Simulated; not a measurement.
# Molecular dynamics of BF₂H₅O₂

The input (input.yaml):

```yaml
crystal:
  periodic: [false, false, false]
  atoms:
    - { symbol: B, position_ang: [-0.4996, -0.1508, -0.3834] }
    - { symbol: H, position_ang: [-0.3597, -0.345, 1.1136] }
    - { symbol: O, position_ang: [-0.383, -1.3878, -0.9016] }
    - { symbol: O, position_ang: [-1.4534, 0.7376, -0.7267] }
    - { symbol: H, position_ang: [1.6287, 0.4665, 0.4809] }
    - { symbol: F, position_ang: [0.9912, 0.6241, -0.5209] }
    - { symbol: H, position_ang: [0.5142, -0.2239, 1.5413] }
    - { symbol: F, position_ang: [1.664, 0.1391, 1.6318] }
    - { symbol: H, position_ang: [-0.7716, -1.5069, -1.7663] }
    - { symbol: H, position_ang: [-1.3308, 1.6472, -0.4687] }
magnetization:
  spin_polarized: true
basis:
  gaussian: { orbitals: def2-SVP }
hamiltonian:
  xc: pbe
  dispersion: d4
md:
  timestep: 0.5
  n_steps: 150
  ensemble: nve
  temperature: 600.0
  initial_velocities: maxwell_boltzmann
  seed: 428854
```

Command:

```bash
$ dft run input.yaml --threads 2 --pin off --max-ram 3072MiB --backend cpu --events-out ev --progress --plain --runs-dir out
```

It starts from a rough guess of a transition structure, not a stationary point.

Output, in part (step lines, the closing report, with atoms numbered from 0):

```
md step     0: t =     0.00 fs  T =   600.0 K  F+E_penalty+E_count = -10269.16523773 eV  E_kin = 0.620448 eV  conserved = -10268.54478973 eV  (29 SCF iters)
[... lines left out ...]
Total energy: -10270.14730629 eV, -377.4209521501 hartree
Atom 0 at    -0.407493     0.056885    -0.867295 Å, force     1.177785    -2.262161    -0.775293 eV/Å
Atom 1 at    -2.654374    -0.745074     4.490948 Å, force     0.882852     0.226175    -0.017348 eV/Å
Atom 2 at    -0.301040    -1.305790    -0.969353 Å, force    -0.397273    -0.879528    -0.338902 eV/Å
Atom 3 at    -1.542768     0.689364    -0.878042 Å, force    -3.381261     3.072422    -0.038915 eV/Å
Atom 4 at     1.657308    -0.252570     1.262508 Å, force     0.690228     0.450672     0.917328 eV/Å
Atom 5 at     0.763734     0.653886    -0.846761 Å, force     1.566216     1.130021     0.528339 eV/Å
Atom 6 at    -1.881351    -0.547671     4.476391 Å, force    -0.879490    -0.225469     0.014421 eV/Å
Atom 7 at     2.122409     0.054966     2.043836 Å, force    -0.732250    -0.425056    -1.076677 eV/Å
Atom 8 at    -1.019522    -1.854467    -1.373147 Å, force     0.388738     0.903702     0.654183 eV/Å
Atom 9 at    -1.644183     1.698700    -0.913228 Å, force     0.684454    -1.990780     0.132862 eV/Å
Dipole moment:    -0.682520     0.083560    -0.488202 e Å
```

The steps, from the saved trajectory:

```csv
time (fs),T (K),potential energy less start (eV),conserved less start (meV/atom)
0.0,600,0.000,0.00
2.5,580,0.022,0.19
5.0,599,0.001,0.04
7.5,474,0.132,0.24
10.0,467,0.139,0.11
12.5,597,0.005,0.19
15.0,894,-0.304,0.01
17.5,1087,-0.503,0.09
20.0,1268,-0.692,-0.03
22.5,1455,-0.886,-0.22
25.0,1378,-0.801,0.36
27.5,1599,-1.036,-0.31
30.0,1362,-0.784,0.35
32.5,1393,-0.820,0.03
35.0,1397,-0.824,-0.01
37.5,1267,-0.686,0.46
40.0,1423,-0.853,-0.17
42.5,1324,-0.745,0.35
45.0,1554,-0.988,-0.09
47.5,1632,-1.069,-0.14
50.0,1573,-1.005,0.13
52.5,1551,-0.985,-0.11
55.0,1407,-0.834,0.01
57.5,1270,-0.691,0.14
60.0,1260,-0.683,-0.05
62.5,1319,-0.746,-0.29
65.0,1117,-0.533,0.20
67.5,1197,-0.618,-0.12
70.0,1202,-0.621,0.16
72.5,1300,-0.721,0.27
75.0,1549,-0.982,-0.11
```

All steps were run. The conserved energy stayed within 0.51 meV per atom of its start (net change -0.11 meV per atom), so the integration is sound. The system heated up, since it started high on the potential surface and ran downhill. A run of 0.075 ps of so small a system gives no equilibrium averages. The orbitals stay closed-shell, which can raise the energy where a bond breaks towards radicals; this wasn't checked here.

The step under study would form B1–F6, H5–F8, H2–H7 and break B1–H2, H5–F6, H7–F8. These pairs go: B1–F6 1.69 → 1.31 Å, H5–F8 1.20 → 0.96 Å, H2–H7 0.98 → 0.80 Å, B1–H2 1.52 → 5.87 Å, H5–F6 1.20 → 2.46 Å, H7–F8 1.21 → 4.72 Å. In the last frame they stand as after the step (other bonds may differ from the relaxed reactants and products). It ends as BFH2O2 + FH + H2. Pairs count as bonded within 1.25 times the sum of covalent radii (0.12 Å more for H–H).

Last frame:

```xyz
10
Properties=species:S:1:pos:R:3
B -0.407 0.057 -0.867
H -2.654 -0.745 4.491
O -0.301 -1.306 -0.969
O -1.543 0.689 -0.878
H 1.657 -0.253 1.262
F 0.764 0.654 -0.847
H -1.881 -0.548 4.476
F 2.122 0.055 2.044
H -1.020 -1.855 -1.373
H -1.644 1.699 -0.913
```

Run time: 27 min on 2 CPU threads of a shared host.
